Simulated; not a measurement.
All-electron atom: Po65+ in [Ar] 3d1.

Calculated with a radial shooting solver on a logarithmic mesh with Libxc functionals: scalar-relativistic Kohn-Sham, r2SCAN, spin-polarised, spherical densities, finite nucleus; open shells are filled with parallel spins first (spin-orbit coupling, left out, can overturn this in heavy ions); meta-GGA in the generalised Kohn-Sham scheme; Fermi nuclear charge, rms radius 5.5628 fm.

Energy parts (eV):
| part | energy |
|---|---|
| total | -476438.54 |
| kinetic | 557198.93 |
| electron-nucleus | -1078441.67 |
| Hartree | 50661.99 |
| exchange-correlation | -5857.79 |

Orbitals (lengths in bohr, moments of r in powers of bohr):
orbital,occ.,eigenvalue (eV),<1/r>
1s up,1,-98457.51,105.2
1s down,1,-98457.49,105.2
2s up,1,-21875.33,24.94
2s down,1,-21866.18,24.95
2p up,3,-19418.54,21.70
2p down,3,-19411.07,21.71
3s up,1,-8504.536,9.830
3s down,1,-8494.210,9.818
3p up,3,-7786.741,8.906
3p down,3,-7776.271,8.895
3d up,1,-7198.456,8.347
3d down,0,-7184.589,8.341

The highest occupied level is 3d up at -7198.5 eV. Summed over all electrons, <r^2> = 0.2928 bohr^2, which gives a Langevin (diamagnetic) susceptibility term of -0.232 x 10^-6 cm^3/mol. The spin density at the nucleus is -27.5 e/bohr^3 (1s -3.9, 2s -168.1, 3s 144.6). The density falls to 0.001 e/bohr^3 at r = 0.51 bohr. The electron density at the nucleus is 3.475e+06 e/bohr^3 (large components only). Spin moment in Bohr magnetons: 1. For comparison, the ionisation energy in NIST's Atomic Spectra Database is 7350 eV (theoretical). In exact Kohn-Sham theory the highest level is minus the ionisation energy; the functional's error, spin-orbit coupling or QED terms that a run lacks, the filling of open shells and the uncertainty of a tabulated value can all part the two.

Timing: the calculation behind this took 0.12 s of wall time on one thread (processor not recorded).
